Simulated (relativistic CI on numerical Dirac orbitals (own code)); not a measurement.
**Sensitivity of the levels of Cm15+ to α and to the nuclear radius**

These numbers are calculated, not measured: Dirac-Coulomb-Breit CI, separate exchange-only KLI orbitals for each configuration, derivatives by finite differences, unscaled Slater integrals, QED left out (own radial code, finite nucleus).

Configuration list (outside the closed core [Xe] 4f14 5d10): 5f 6s2, 6s2 6p, 5f 6s 6p, 5f3, 5f2 6s, 6s 6p2, 5f 6p2, 5f 6s 6d. Levels of other configurations are missing.

With x = (α/α₀)² − 1 an excitation energy changes as ω = ω₀ + qx; K = 2q/ω₀ is the relative enhancement. Terms are leading LS components, so labels can repeat. The field-shift factor is F = δν/δ⟨r²⟩ for the transition from the lowest level.

Lowest level 6s2 6p 2P°_1/2.

| Level | ω₀ (cm⁻¹) | q (cm⁻¹) | K | F (GHz/fm²) |
| --- | --- | --- | --- | --- |
| 5f 6s2 2F°_5/2 | 37727 | 366300 | 19.4 | -267 |
| 5f 6s2 2F°_7/2 | 53198 | 378200 | 14.2 | -261 |
| 6s2 6p 2P°_3/2 | 182649 | 268900 | 2.94 | -180 |
| 6s 6p2 4P_1/2 | 214253 | 85510 | 0.798 | -1270 |
| 5f 6s 6p 4G_5/2 | 224505 | 417500 | 3.72 | -1460 |
| 5f 6s 6p 4G_7/2 | 239874 | 432400 | 3.61 | -1460 |
| 5f 6s 6p 4F_3/2 | 245759 | 448500 | 3.65 | -1480 |
| 5f 6s 6p 2F_7/2 | 247916 | 431400 | 3.48 | -1470 |
| 5f 6s 6p 4D_5/2 | 248777 | 438400 | 3.52 | -1480 |
| 5f 6s 6p 4G_9/2 | 259803 | 469800 | 3.62 | -1480 |
| 5f 6s 6p 2G_7/2 | 268903 | 543000 | 4.04 | -1530 |
| 5f 6s 6p 2F_5/2 | 269107 | 452900 | 3.37 | -1490 |
| 5f2 6s 4H_7/2 | 274026 | 690600 | 5.04 | -1630 |

At this charge transitions that keep the count of f electrons are usually good to a few per cent. Levels and lines within the n = 5 or 6 shells can be off by up to 10 % or somewhat more, and those that change n by about 2 %, since core polarisation is missing. Levels that differ in their count of f electrons can be misplaced by several ten thousand cm⁻¹, since the correlation energy of f electrons is missing or only estimated; rates across such gaps can be off by orders of magnitude. The computed lowest level isn't the tabulated ground level, which NIST ASD gives as 5f 2F°5/2; for such ions that label comes from theory and may be the wrong one.
